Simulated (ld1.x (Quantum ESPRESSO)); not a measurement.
# Logarithmic derivatives: Mo, TM

ld1.x (Quantum ESPRESSO) 7.5 input, shortened:

```
&input
   title='Mo', zed=42., rel=2, dft='PBE', iswitch=3,
   config='[Kr] 4d5 5s0 5p0', rel_dist='average'
 /
 &inputp
   pseudotype=2, tm=.true., lloc=0,
   nlcc=.false.
 /
3
4P  2  1   6.00   0.00  2.15  2.15  0.0
4D  3  2   5.00   0.00  1.35  1.35  0.0
4S  1  0   2.00   0.00  1.95  1.95  0.0
 &test
   configts(1)='4s2 4p6 4d5 5s0 5p0'
 /
```

Open shells are filled in proportion to 2j + 1 (rel_dist='average').

The phase is arctan(r·u′/u) with u = r·R(r), unwrapped; energies in Ry, scanned from -7 to 5 Ry. A pole is an energy at which the radial function vanishes at the test radius. The pseudo phase is shifted by a multiple of π to meet the all-electron one at the reference energy, and phase errors are pseudo minus all-electron; the curves can meet again beyond the range given. Levels narrower than the energy grid can be missing from the lists of poles.

```
channel  radius (bohr)  reference energy (Ry)  poles, all-electron  poles, pseudo  unbroken range about the reference energy with phases within 0.05 rad  phase error 1 Ry above the reference energy (rad)
      s           2.35                  -5.22          -5.12, 3.79    -5.12, 1.62                                                             below -2.2                                             -0.005
   p1/2           2.35                  -3.45                -3.25    -3.25, 3.41                                                             below -1.1                                             -0.009
   p3/2           2.35                  -3.27                -3.03    -3.04, 3.26                                                             below -1.1                                             -0.011
   d3/2           2.35                  -0.77                 0.04    -0.05, 3.89                                                              below 0.3                                             -0.045
   d5/2           2.35                  -0.76                 0.07    -0.04, 3.54                                                              below 0.2                                             -0.057
```

Phases in the p3/2 channel:

```tsv
E (Ry)	all-electron	pseudo
-7.00	1.386	1.385
-6.48	1.375	1.373
-5.96	1.361	1.359
-5.44	1.342	1.340
-4.92	1.315	1.312
-4.40	1.268	1.263
-3.88	1.132	1.123
-3.36	-0.945	-0.948
-2.84	-1.653	-1.657
-2.32	-1.752	-1.762
-1.80	-1.812	-1.831
-1.28	-1.871	-1.908
-0.76	-1.947	-2.025
-0.24	-2.063	-2.258
0.28	-2.277	-2.881
0.80	-2.749	-3.884
1.32	-3.566	-4.338
1.84	-4.119	-4.519
2.36	-4.366	-4.615
2.88	-4.493	-4.677
3.40	-4.570	-4.724
3.92	-4.622	-4.763
4.44	-4.662	-4.801
4.96	-4.693	-4.840
```

Run time: the run behind this took 1.7 s (wall time) on one thread (processor not recorded).
